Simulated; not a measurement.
Task: Coulomb parameter of the 3d shell of the zinc ion Zn3+ in the model configuration [Ar] 3d7.5 4s1.5, as a second difference U = [E(n + 0.5) + E(n - 0.5) - 2 E(n)] / (0.5)^2 with all orbitals relaxed. "Bare": the charge of the atom changes with n. "Screened": the 4s shell takes up the change at fixed total charge, which measures U(3d,3d) + U(4s,4s) - 2 U(3d,4s). All-electron calculation, Dirac Kohn-Sham, PBE, spin-unpolarised, spherical densities, point nucleus; open shells are shared between the two j in proportion to 2j + 1. Program: a radial shooting solver on a logarithmic mesh with Libxc functionals. Estimate both.

Result: U(bare) = 23.099 eV, U(screened by 4s) = 6.341 eV.

Time and hardware: 5 timed runs behind this needed 0.13 to 0.14 s of wall time each (median 0.13 s), on one thread (processor not recorded).
